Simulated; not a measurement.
The numbers below are computed, except where a source is named.
All-electron atom: neutral molybdenum in [Kr] 4d5 5s1 (the NIST ground configuration). Code: a radial shooting solver on a logarithmic mesh with Libxc functionals. Model: non-relativistic Kohn-Sham, TASK exchange with Perdew-Wang LDA correlation, spin-polarised, spherical densities, point nucleus; open shells are filled with parallel spins first (spin-orbit coupling, left out, can overturn this in heavy ions); meta-GGA in the generalised Kohn-Sham scheme; relativity is left out, which matters for an element this heavy.

Normalised radial functions P(r) = r R(r), r in bohr:

```
   r/bohr * 3d down, o 4s up, + 4p down (the largest magnitude, 1.57, reaches the edge; | marks zero, & curves that meet)
  0.00218                             &o
  0.00344                             &o
 0.005428                             & o
 0.008496                             &  o
   0.0134                             *+  o
  0.02098                             * + o
   0.0331                             |*o+
  0.05181                            o| *  +
  0.08174                        o    |     &
    0.129                       o     |  +        *
   0.2019                         +   | o                   *
   0.3185                    +        |         o                *
   0.4985                           + | o                   *
   0.7865              o              |        *   +
    1.231            o                | *              +
    1.942                      o      *       +
    3.064                            o*+
    4.796                             &
    7.567                             &
    11.84                             &
```

3d down: eigenvalue -227.38 eV, 0 radial nodes, <r> = 0.414 bohr, 90 % of the charge inside 0.661 bohr. 4s up: eigenvalue -64.253 eV, 3 radial nodes at r = 0.0469, 0.186, 0.528 bohr, <r> = 1.15 bohr, 90 % of the charge inside 1.68 bohr. 4p down: eigenvalue -36.265 eV, 2 radial nodes at r = 0.163, 0.529 bohr, <r> = 1.24 bohr, 90 % of the charge inside 1.84 bohr.

Timing: the calculation behind this needed 0.17 s (wall time) on one thread (processor not recorded).
